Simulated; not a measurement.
`B[CH2][Al]([CH3])[CH3]` + H–F → `[CH3][Al]([CH3])[CH2]F` + BH₃  (substitution at a C–B bond)

Computed with an electronic-structure code on PBE0-D4/def2-TZVP structures; ΔE is electronic, products minus reactants. CBS: MP2 limit from def2 TZ/QZ plus the TZ coupled-cluster correction, frozen cores. This one scheme is used for every species. Functionals use def2-TZVPP. B3LYP here is the variant with VWN-RPA as its local correlation; programs differ in this. One conformer a species, not always the lowest.

Task: Is it downhill or uphill in electronic energy at CCSD(T)/CBS, and by how much? (An estimate is asked.)

Result: The calculation gave: Uphill: ΔE = +41.5 kcal/mol.

Task: What do these levels give: PBE-D4, PBE0-D4, B3LYP-D4, CCSD(T)/def2-TZVPP, HF/CBS(def2), CCSD/CBS(def2)? (Best estimate.)

Result: Computed: PBE-D4 41.3, PBE0-D4 41.5, B3LYP-D4 37.6, CCSD(T)/def2-TZVPP 40.7, HF/CBS(def2) 31.0, CCSD/CBS(def2) 40.2 kcal/mol.

Largest T1 diagnostic among the species: 0.011.

The D4 term adds +1.7 kcal/mol with B3LYP and +0.9 kcal/mol with PBE0; it sums over pairs of atoms, weighted by their polarisabilities, and B3LYP, whose exchange is more repulsive, gets the larger term. In def2-TZVPP, CCSD(T) changes the Hartree–Fock value by +9.7 kcal/mol (the triples alone add +1.3 kcal/mol) and MP2 changes it by +12.8 kcal/mol.

Wall-clock times of runs on species here (2 to 15 atoms): PBE-D4/def2-TZVPP single point (4 runs), 0.2 to 3.6 s each; CCSD(T)/def2-TZVPP single point (4 runs), 0.25 s to 16 min each. They ran on 2 to 4 threads of Arm Neoverse V1 or Arm Neoverse V2 (where recorded). Some hosts were shared, so the times are rough. The program was a development build.
